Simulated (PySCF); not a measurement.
# SMILES C=C[C@H]1CCN(C)C1, C7H13N

Molfile (atoms numbered from 1):
```
C7H13N
     RDKit          3D

 21 21  0  0  0  0  0  0  0  0999 V2000
    3.1959    0.7820   -0.0189 C   0  0  0  0  0  0  0  0  0  0  0  0
    2.0101    0.4278    0.4389 C   0  0  0  0  0  0  0  0  0  0  0  0
    0.8835   -0.0643   -0.4111 C   0  0  1  0  0  0  0  0  0  0  0  0
    0.3747   -1.4542    0.0407 C   0  0  0  0  0  0  0  0  0  0  0  0
   -1.0481   -1.1975    0.5332 C   0  0  0  0  0  0  0  0  0  0  0  0
   -1.4864   -0.0757   -0.2747 N   0  0  0  0  0  0  0  0  0  0  0  0
   -2.7175    0.5275    0.1677 C   0  0  0  0  0  0  0  0  0  0  0  0
   -0.3589    0.8374   -0.2870 C   0  0  0  0  0  0  0  0  0  0  0  0
    3.4346    0.7355   -1.0688 H   0  0  0  0  0  0  0  0  0  0  0  0
    3.9806    1.1297    0.6311 H   0  0  0  0  0  0  0  0  0  0  0  0
    1.7964    0.4817    1.4995 H   0  0  0  0  0  0  0  0  0  0  0  0
    1.2087   -0.1059   -1.4522 H   0  0  0  0  0  0  0  0  0  0  0  0
    1.0053   -1.8814    0.8197 H   0  0  0  0  0  0  0  0  0  0  0  0
    0.3628   -2.1390   -0.8056 H   0  0  0  0  0  0  0  0  0  0  0  0
   -1.0445   -0.9467    1.6102 H   0  0  0  0  0  0  0  0  0  0  0  0
   -1.7105   -2.0519    0.3817 H   0  0  0  0  0  0  0  0  0  0  0  0
   -3.5108   -0.2182    0.1357 H   0  0  0  0  0  0  0  0  0  0  0  0
   -2.9764    1.3424   -0.5070 H   0  0  0  0  0  0  0  0  0  0  0  0
   -2.6526    0.9280    1.1941 H   0  0  0  0  0  0  0  0  0  0  0  0
   -0.4510    1.5351   -1.1213 H   0  0  0  0  0  0  0  0  0  0  0  0
   -0.3048    1.4246    0.6484 H   0  0  0  0  0  0  0  0  0  0  0  0
  1  2  2  0
  2  3  1  0
  3  4  1  0
  4  5  1  0
  5  6  1  0
  6  7  1  0
  6  8  1  0
  8  3  1  0
  1  9  1  0
  1 10  1  0
  2 11  1  0
  3 12  1  6
  4 13  1  0
  4 14  1  0
  5 15  1  0
  5 16  1  0
  7 17  1  0
  7 18  1  0
  7 19  1  0
  8 20  1  0
  8 21  1  0
M  END
```

Method: PySCF 2.14.0, GIAO PBE0/pcSseg-1 magnetisability, rotational g tensor and spin-rotation constants, non-relativistic, gas phase. Geometry: GFN2-xTB.

(1) Give the nuclear spin-rotation constants along the inertial axes (H = +C I·J) beside the isotropic shieldings.

(2) How do the rotational constants and the g tensor change when H9, H10, H11, H12, H13, H14, H15, H16, H17, H18, H19, H20, H21 are replaced by deuterium?

## Answers

(1) Rotational constants 4.7441, 1.2382, 1.0745 GHz. A star marks the isotopologue with that one atom substituted, in its own axes.
| atom | isotope | Caa (kHz) | Cbb (kHz) | Ccc (kHz) | mean (kHz) | σ (ppm) |
| --- | --- | --- | --- | --- | --- | --- |
| N6 | 14N | 0.204 | 0.055 | 0.077 | 0.112 | 205.4 |
| H9 | 1H | -0.433 | -0.145 | 0.087 | -0.164 | 26.5 |
| H10 | 1H | -0.002 | -0.135 | -0.021 | -0.052 | 26.6 |
| H11 | 1H | -0.467 | -0.143 | 0.107 | -0.168 | 25.8 |
| H12 | 1H | -0.420 | -0.146 | 0.043 | -0.174 | 28.9 |
| H13 | 1H | -0.352 | -0.076 | -0.062 | -0.164 | 30.4 |
| H14 | 1H | -0.500 | -0.086 | 0.000 | -0.195 | 29.4 |
| H15 | 1H | -0.538 | -0.131 | 0.041 | -0.209 | 29.8 |
| H16 | 1H | -0.120 | -0.044 | -0.113 | -0.092 | 28.8 |
| H17 | 1H | -0.073 | -0.057 | -0.119 | -0.083 | 29.1 |
| H18 | 1H | -0.478 | 0.004 | -0.080 | -0.184 | 29.1 |
| H19 | 1H | -0.501 | -0.132 | 0.027 | -0.202 | 30.0 |
| H20 | 1H | -0.479 | -0.018 | -0.048 | -0.181 | 28.5 |
| H21 | 1H | -0.510 | -0.111 | 0.010 | -0.204 | 30.1 |
| C1 | 13C* | 1.412 | 0.183 | 0.464 | 0.687 | 68.1 |
| C2 | 13C* | 1.650 | 0.206 | 0.562 | 0.806 | 34.6 |
| C3 | 13C* | 0.814 | 0.222 | 0.226 | 0.420 | 139.4 |
| C4 | 13C* | 0.700 | 0.196 | 0.216 | 0.371 | 150.8 |
| C5 | 13C* | 1.077 | 0.199 | 0.240 | 0.505 | 127.5 |
| C7 | 13C* | 0.728 | 0.251 | 0.192 | 0.390 | 143.7 |
| C8 | 13C* | 0.800 | 0.289 | 0.264 | 0.451 | 120.3 |

For the geometry as given, no vibrational averaging.

(2) Constants 3.5558, 1.0358, 0.9029 GHz; g -0.0105, -0.0013, -0.0062, against -0.0140, -0.0015, -0.0074 before.

Timing: the PySCF run behind this (21 atoms in its input) needed 38 s (wall time) on one thread of Arm Neoverse V2, with a peak memory of 1 GiB. The host was shared with other jobs.
